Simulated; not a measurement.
One start relaxed at several levels (unnamed code in def2-TZVP; correlated levels with the program's default frozen cores; PBE unrestricted, r2SCAN unrestricted, B3LYP (VWN5) unrestricted, PBE0 unrestricted, CCSD(T) unrestricted): [CaF]+, multiplicity 1.

```xyz
2

Ca    -0.4777    -0.4690    -0.7311
F      0.4777     0.4690     0.7311
```
Charge +1, spin multiplicity 1.

CCSD(T) started from a stationary point reached with PBE0/def2-TZVP. Bonds are judged by distance (1.2 times the sum of covalent radii, 1.32 for bridging hydrogen, 1.5 where pieces are held stiffly; atoms across a flat four-ring of two O, N, S or halogen bridges, and doubly bridged s-block atoms, are not joined).

```tsv
level	first stationary point	lowering from it (kcal/mol)	final structure	point group	Ca–F bonds (Å)	lowest mode (cm⁻¹)	rough cost (core-s, shared machine)
PBE	minimum	0.0	same bonds	C∞v	1.875	681	20
r2SCAN	minimum	0.0	same bonds	C∞v	1.872	693	30
B3LYP (VWN5)	minimum	0.0	same bonds	C∞v	1.882	685	20
PBE0	minimum	0.0	same bonds	C∞v	1.870	694	20
CCSD(T)	minimum	0.0	same bonds	C∞v	___	___	400 (from a pre-relaxed start)
```

Estimate the withheld CCSD(T) entries.


- CCSD(T), Ca–F bonds (Å): 1.905
- CCSD(T), lowest mode (cm⁻¹): 669

No other multiplicity that converged ends lower.
PBE, r2SCAN, B3LYP (VWN5), PBE0: At the end point <S²> = 0.00.
CCSD(T): At the end point <S²> of the reference = 0.00.
CCSD(T): Frozen core orbitals: 6, fewer than the noble-gas cores hold.
